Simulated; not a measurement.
```xyz
25

C     0.2398    0.5257   -2.8654
O     0.4885   -0.3489   -1.8182
Mo    0.1459   -0.2403    0.0224
O     0.3725    1.6887   -0.1642
O    -1.6891    0.0801   -0.5450
O    -0.5010    0.0710    1.7737
C    -1.2450    1.0888    2.3415
O    -0.1193   -2.0778   -0.0126
C    -0.7769   -2.9225   -0.8988
O     1.8648   -0.2145    0.7031
C     2.5180    0.5742    1.6435
H    -0.8415    0.6803   -2.9703
H     0.6302    0.1000   -3.7941
H     0.7261    1.4912   -2.6796
H    -0.3339    2.1360   -0.6347
H    -2.3273    0.3314    0.1257
H    -0.9081    2.0613    1.9576
H    -1.1273    1.0705    3.4292
H    -2.3185    0.9752    2.1260
H    -0.3195   -2.8391   -1.8918
H    -1.8299   -2.6267   -0.9756
H    -0.7061   -3.9544   -0.5462
H     2.5327    1.6139    1.2993
H     1.9843    0.5235    2.6000
H     3.5407    0.2125    1.7746
```

Total charge 0; spin multiplicity 1. Mo: def2 effective core potential.

Q: List the PBE/def2-TZVPP orbital energies in eV. (An estimate is asked.)

A: the program gave: Occupied: -510.65, -510.53, -510.35, -510.31, -509.64, -509.49, -270.17, -270.05, -270.00, -269.93, -68.78, -42.71, -42.67, -42.64, -25.24, -25.02, -24.97, -24.67, -23.67, -23.47, -16.75, -16.56, -16.48, -16.25, -12.51, -12.41, -12.02, -11.62, -11.50, -11.45, -11.25, -11.01, -11.00, -10.84, -10.70, -10.42, -10.38, -10.32, -8.48, -8.35, -8.17, -7.72, -7.65, -7.17, -6.95, -6.70, -6.48, -6.35, -6.29, -6.26. Lowest empty: -2.91, -2.82, -2.61, -0.27, 0.33, 0.49, 0.56, 1.00.
